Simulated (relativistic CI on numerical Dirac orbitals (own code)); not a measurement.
Computed by Dirac-Coulomb-Breit CI, KLI orbitals optimised for each configuration, QED by a radiative potential, unscaled Slater integrals (own radial code, finite nucleus).

The strongest absorption lines from the ground level of an ion, among the configurations computed and to levels below about 21800 eV (vacuum wavelength in Å, gf): 0.6536 (0.85), 0.7016 (0.94), 0.7018 (1.5), 0.7020 (1.9), 0.7321 (0.68), 0.8637 (4.1), 0.8648 (1.3), 2.9381 (0.51).

Question: Which ion is it?
A. Th⁸⁴⁺
B. Os⁶⁸⁺
C. Rf⁹⁶⁺
D. Th⁸²⁺

Answer: D. Th⁸²⁺ has 8 electrons and the ground level 2s²2p⁴ ³P2; the strongest line goes to 2s²2p³3d ³D°3. The pattern of lines fixes the number of electrons, and along that sequence the line energies rise steadily with the charge (about as its square where n changes within one kind of shell, about linearly where n is kept but much faster in heavy ions where fine structure, which grows about as Z⁴, sets the gap, and irregularly where shells cross), which fixes Z. Configurations outside the model, such as inner-shell arrays, can give stronger lines. At this charge energies of transitions that change n are usually good to better than 1 %, and those within a shell (Δn = 0) to a few per cent.

LS names give the leading component of a level, which can be under half, so a name can repeat, a term be missing and a line seem to break the LS rules.

Cost: the run behind this needed 1 s of wall time on one thread (processor not recorded).
